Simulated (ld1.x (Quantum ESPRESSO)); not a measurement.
## Cutoff test, Nb, TM

```
Element                 : niobium (Nb)
Generator               : ld1.x (Quantum ESPRESSO) 7.5
Type                    : norm-conserving Troullier–Martins (Kleinman–Bylander form)
Functional              : LDA (PZ)
Relativity              : scalar-relativistic
Frozen core             : [Kr]
Valence charge          : 5
Reference configuration : 4d4 5s1 5p0
Partial waves           : 5s (bound): rc 2.50 bohr; 5p (bound, empty): rc 3.80 bohr; 4d (bound): rc 1.65 bohr
Local potential         : all-electron potential smoothed inside 3.25 bohr (lloc = -1)
Core correction         : Bessel-smoothed model core, default radius (core density twice the valence density)
```

The pseudo-atom Hamiltonian at the reference potential is diagonalised in spherical Bessel functions j_l(qr) that vanish at 20 bohr, with q² up to the cutoff. All-electron valence levels (Ry): 5s -0.3088, 5p -0.0900, 4d -0.2360.

Task: How do the lowest levels (Ry) of each channel move with the cutoff, and are there ghosts?

Result:

```csv
cutoff (Ry),s #1,s #2,p #1,d #1,d #2,f #1,Σ f·Δε (mRy)
8,-0.3052,0.0072,-0.0899,0.0077,0.0790,0.1045,978.4
15,-0.3082,0.0067,-0.0900,-0.0991,0.0599,0.1045,548.3
21,-0.3085,0.0066,-0.0900,-0.1903,0.0558,0.1045,183.2
35,-0.3088,0.0066,-0.0900,-0.2330,0.0546,0.1045,11.9
45,-0.3088,0.0066,-0.0900,-0.2357,0.0545,0.1045,1.0
60,-0.3088,0.0066,-0.0900,-0.2359,0.0545,0.1045,0.2
400,-0.3088,0.0066,-0.0900,-0.2360,0.0545,0.1045,0.0
```

Result: no extra level below or beside the all-electron valence levels (s, p, d, f tested); 10 mRy is reached at 40 Ry and 1 mRy at 50 Ry.

Its largest configuration-test error is -555 meV.

The calculation behind this took 1.9 s of wall time on one thread (processor not recorded).
